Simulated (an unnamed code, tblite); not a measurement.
Forces on Mn(S2COMe)3 (C₆H₉MnO₃S₆) at its r2SCAN-D4/def2-SVP geometry. The state is a quintet with charge 0.

The xTB rows come from tblite. Single mean-field runs in def2-TZVP are fitted with def2-universal-jkfit. At r2SCAN-D4/def2-TZVP, PBE0-D4/def2-TZVP the charge 0 quintet is spin-contaminated (final ⟨S²⟩ up to 6.19, 6.00 for a pure state).

GFN2-xTB (tblite), largest force 0.61 eV/Å:

```xyz
25
positions Å, forces eV/Å
Mn   -0.225    0.001    0.493    0.150    0.159    0.201
S    -2.605    0.072    0.403    0.280    0.272   -0.459
C    -2.415    1.160   -0.915   -0.513    0.111   -0.134
O    -3.554    1.595   -1.437    0.529    0.054   -0.061
C    -3.513    2.509   -2.535    0.023   -0.080    0.097
S    -0.891    1.622   -1.479   -0.450   -0.018    0.098
H    -4.561    2.716   -2.781    0.303   -0.056    0.064
H    -2.991    3.433   -2.244   -0.127   -0.238   -0.068
H    -2.991    2.056   -3.391   -0.129    0.111    0.222
S    -0.064   -2.100    1.992    0.107   -0.267   -0.309
C     0.068   -2.822    0.473    0.017   -0.489   -0.287
O     0.185   -4.141    0.425   -0.028    0.391   -0.170
C     0.281   -4.801   -0.839   -0.003    0.076    0.092
S     0.046   -1.877   -0.969   -0.059   -0.155    0.582
H     0.363   -5.869   -0.607   -0.022    0.298   -0.047
H    -0.619   -4.608   -1.444    0.246   -0.022    0.157
H     1.170   -4.456   -1.388   -0.248   -0.069    0.141
S    -0.071    1.654    2.208    0.382   -0.132   -0.329
C     1.593    1.601    1.843    0.181    0.138    0.177
O     2.397    2.361    2.559    0.128   -0.237   -0.278
C     3.807    2.328    2.300   -0.198   -0.004    0.016
S     2.128    0.576    0.591   -0.297    0.194    0.291
H     4.250    3.029    3.016   -0.117   -0.186   -0.189
H     4.199    1.312    2.458   -0.100    0.256   -0.066
H     4.013    2.647    1.267   -0.054   -0.108    0.259
```

r2SCAN-D4/def2-TZVP (unnamed code), largest force 0.50 eV/Å:

```
Mn 0.053 0.041 0.049
S 0.160 0.193 -0.239
C 0.267 -0.034 0.068
O -0.157 -0.118 0.139
C 0.089 0.313 -0.380
S -0.239 -0.141 0.154
H 0.277 -0.083 0.095
H -0.144 -0.254 -0.060
H -0.148 0.108 0.238
S 0.009 -0.086 -0.298
C -0.028 0.306 -0.101
O -0.004 -0.064 0.247
C 0.031 -0.168 -0.473
S -0.001 -0.061 0.362
H -0.021 0.304 -0.031
H 0.235 -0.041 0.179
H -0.234 -0.088 0.161
S 0.329 -0.147 -0.206
C -0.124 -0.198 -0.193
O -0.143 0.121 0.159
C 0.448 -0.058 -0.146
S -0.317 0.149 0.218
H -0.155 -0.186 -0.187
H -0.116 0.271 -0.035
H -0.066 -0.078 0.278
```

PBE0-D4/def2-TZVP (unnamed code), largest force 0.65 eV/Å:

```
Mn 0.067 0.043 0.047
S 0.222 0.311 -0.387
C 0.012 0.067 -0.052
O 0.281 -0.056 0.064
C 0.116 0.075 -0.096
S -0.464 -0.201 0.243
H 0.285 -0.075 0.086
H -0.156 -0.263 -0.067
H -0.159 0.117 0.245
S 0.036 -0.158 -0.514
C -0.007 0.020 -0.066
O -0.022 0.253 -0.055
C 0.004 0.038 -0.164
S -0.010 -0.176 0.539
H -0.021 0.304 -0.044
H 0.247 -0.051 0.185
H -0.245 -0.100 0.166
S 0.528 -0.173 -0.297
C 0.054 -0.016 -0.019
O -0.110 -0.182 -0.181
C 0.085 -0.075 -0.107
S -0.421 0.279 0.407
H -0.143 -0.190 -0.193
H -0.115 0.286 -0.032
H -0.063 -0.077 0.293
```

Wall times with 25 atoms in the input: r2SCAN-D4/def2-TZVP single point in the unnamed code, 7.5 s on one NVIDIA H100 GPU, with 2 threads; PBE0-D4/def2-TZVP single point in the unnamed code, 8 s on one NVIDIA H100 GPU, with 2 threads. They ran on 2 threads of AMD EPYC 7R13, plus one NVIDIA H100 GPU. The hosts and some GPUs were shared with other jobs. The unnamed code was a development build.
